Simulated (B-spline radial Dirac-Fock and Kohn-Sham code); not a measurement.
Form factor and incoherent scattering function of Fr⁶⁸⁺

System: francium as Fr⁶⁸⁺, [Ar] 3d1.

Input file task.json (cfg lists n, l and occupation; rrms is the nuclear radius in fm):

```json
{"items": [{
  "Z": 87,
  "q": 68,
  "cfg": [[1, 0, 2], [2, 0, 2], [2, 1, 6], [3, 0, 2], [3, 1, 6], [3, 2, 1]],
  "A": 223,
  "rrms": 5.6951,
  "do": ["scatter"],
  "s": [0.0, 0.05, 0.1, 0.15, 0.2, 0.25, 0.3, 0.35, 0.4, 0.45, 0.5, 0.6, 0.7, 0.8, 0.9, 1.0, 1.1, 1.2, 1.4, 1.6, 1.8, 2.0, 2.5, 3.0, 3.5, 4.0, 5.0, 6.0],
  "pz": [0, 0.1, 0.2, 0.3, 0.4, 0.5, 0.6, 0.8, 1.0, 1.2, 1.4, 1.6, 1.8, 2.0, 2.5, 3.0, 4.0, 5.0, 7.0, 10.0, 15.0, 20.0, 30.0, 40.0, 60.0, 100.0],
  "hv_scatter": [1000, 2000, 8047.8, 17479.3, 20000, 30000, 50000, 100000]
}]}
```

Run with: `python xray_run.py task.json out`

Level of theory: relativistic Hartree-Fock (Dirac-Fock) wave functions, averaged over the configuration; a radial finite-basis atomic code. f₀ is the Fourier transform of the spherical electron density, S the Waller-Hartree incoherent function, and s = sin θ/λ. The electron scattering factor follows from the Mott-Bethe formula f_e = 0.023934 Å⁻¹·(Z − f₀)/s².

```
s (Å⁻¹)      f₀       S  f_e (Å)
      0  19.000   0.000        –
   0.05  18.995   0.005  651.052
    0.1  18.980   0.021  162.798
   0.15  18.956   0.047   72.381
    0.2  18.922   0.083   40.734
   0.25  18.878   0.130   26.087
    0.3  18.825   0.187   18.130
   0.35  18.763   0.253   13.332
    0.4  18.691   0.329   10.218
   0.45  18.610   0.414    8.083
    0.5  18.521   0.508    6.556
    0.6  18.316   0.722    4.566
    0.7  18.078   0.967    3.366
    0.8  17.810   1.241    2.588
    0.9  17.513   1.539    2.053
      1  17.191   1.859    1.671
    1.1  16.846   2.196    1.388
    1.2  16.481   2.547    1.172
    1.4  15.702   3.278    0.871
    1.6  14.878   4.027    0.674
    1.8  14.032   4.773    0.539
      2  13.184   5.501    0.442
    2.5  11.174   7.182    0.290
      3   9.464   8.620    0.206
    3.5   8.128   9.819    0.154
      4   7.142  10.811    0.119
      5   5.893  12.332    0.078
      6   5.090  13.472    0.054
```

f₀ starts at the number of electrons, 19, and has fallen to half at s ≈ 2.99 Å⁻¹. The sum of ⟨r²⟩ over the electrons is 0.2654 bohr². For an ion f_e diverges as s goes to zero, because of the net charge.

Values without a named source are computed, but for edge energies of neutral atoms, which are taken from tables.
